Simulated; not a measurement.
At25+, 60 electrons, occupied as [Kr] 4d10 4f14.

Calculated with a radial shooting solver on a logarithmic mesh with Libxc functionals: Dirac Kohn-Sham, LB94 model potential, spin-unpolarised, spherical densities, finite nucleus; Fermi nuclear charge, rms radius 5.5391 fm.

Energy parts (eV):
kinetic: 729017.80
electron-nucleus: -1528877.25
Hartree: 194009.44
(The LB94 potential has no energy functional, so no total or exchange-correlation energy is given.)

Orbitals (lengths in bohr, moments of r in powers of bohr; <r^-3> diverges for s and p1/2; r(90%) holds 90 % of the orbital's charge):
| orbital | occ. | eigenvalue (eV) | <r^-3> | <r^4> | r(90%) |
|---|---|---|---|---|---|
| 1s1/2 | 2 | -96673.00 | - | 2.940e-07 | 0.0281 |
| 2s1/2 | 2 | -18089.16 | - | 0.00004133 | 0.0998 |
| 2p1/2 | 2 | -17447.78 | - | 0.00002406 | 0.0869 |
| 2p3/2 | 4 | -14826.08 | 26750 | 0.00004060 | 0.0993 |
| 3s1/2 | 2 | -4919.473 | - | 0.001476 | 0.243 |
| 3p1/2 | 2 | -4623.688 | - | 0.001265 | 0.234 |
| 3p3/2 | 4 | -4031.617 | 6426 | 0.001852 | 0.257 |
| 3d3/2 | 4 | -3543.385 | 1137 | 0.001196 | 0.232 |
| 3d5/2 | 6 | -3418.330 | 912.1 | 0.001338 | 0.238 |
| 4s1/2 | 2 | -1647.863 | - | 0.03101 | 0.517 |
| 4p1/2 | 2 | -1517.191 | - | 0.03198 | 0.522 |
| 4p3/2 | 4 | -1367.707 | 1632 | 0.04515 | 0.569 |
| 4d3/2 | 4 | -1153.321 | 268.7 | 0.04849 | 0.582 |
| 4d5/2 | 6 | -1124.912 | 210.5 | 0.05334 | 0.596 |
| 4f5/2 | 6 | -844.8348 | 50.46 | 0.05800 | 0.613 |
| 4f7/2 | 8 | -837.6949 | 47.75 | 0.06053 | 0.620 |

The highest occupied level is 4f7/2 at -837.69 eV. For comparison, the ionisation energy in NIST's Atomic Spectra Database is 790 eV (theoretical). In exact Kohn-Sham theory the highest level is minus the ionisation energy, but local and semilocal functionals leave it too shallow, through self-interaction and a potential that decays too fast; potentials with the right tail come closer.

Timing: the calculation behind this took 0.21 s of wall time on one thread (processor not recorded).
